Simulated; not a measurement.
# Abstraction of H: GaH(CH3)(SH) + SnH(CH3)(CN) → Ga(CH3)(SH) + SnH2(CH3)(CN)

Gas-phase species: GaH(CH3)(SH), singlet; SnH(CH3)(CN), doublet; Ga(CH3)(SH), doublet; SnH2(CH3)(CN), singlet. A radical takes H: the energy is the difference in strength between the Ga–H bond broken and the Sn–H bond made.

Shapes, held fixed at every level: PBE0-D4/def2-TZVP. Flexible molecules stand in one conformer, not always the lowest. Programs: an electronic-structure code. The zero-point and thermal change to 298 K, harmonic and unscaled (PBE0-D4/def2-TZVP), is +0.4 kJ/mol.

| level | kind | ΔH(298 K) (kJ/mol) | less CCSD(T)/def2-TZVPP |
| --- | --- | --- | --- |
| MP2/def2-SVP | perturbation theory | +22.6 | +2.4 |
| MP2/def2-TZVPP | perturbation theory | +19.0 | -1.2 |
| HF/def2-SVP | Hartree–Fock | +21.3 | +1.1 |
| HF/def2-TZVPP | Hartree–Fock | +16.8 | -3.4 |
| BHLYP-D4/def2-TZVPP | global hybrid | +21.4 | +1.2 |
| wB97X-V/def2-TZVPP | range-separated hybrid | +21.2 | +1.0 |
| CCSD/def2-SVP | coupled cluster or CI | +24.4 | +4.2 |
| CCSD(T)/def2-TZVPP | coupled cluster or CI | +20.2 | 0.0 |

The highest level, CCSD(T)/def2-TZVPP, gives ΔH(298 K) = +20.2 kJ/mol; the levels span +16.8 to +24.4. The column of differences is taken from that level and isn't an error. No measured value is set beside it here. Open shells run unrestricted. For atoms past krypton def2 sets carry core potentials with scalar relativity. Relativity is left out for Ga. Outer-core shells of Ga, Sn are correlated, in sets that cover them unevenly.

Cost: 20 timed runs behind this (inputs of 7 to 9 atoms) needed 2.7 s to 2.3 min of wall time each (median 7.8 s), on 2 to 4 threads of Intel Xeon at 2.8 GHz (where recorded). Of these: BHLYP-D4/def2-TZVPP single point (4 runs), 2.7 to 3.4 s each; PBE0-D4/def2-TZVP vibrational analysis (4 runs), 54 s to 2.3 min each. This isn't a like-for-like benchmark. Some hosts were shared, so the times are rough. The program was a development build.
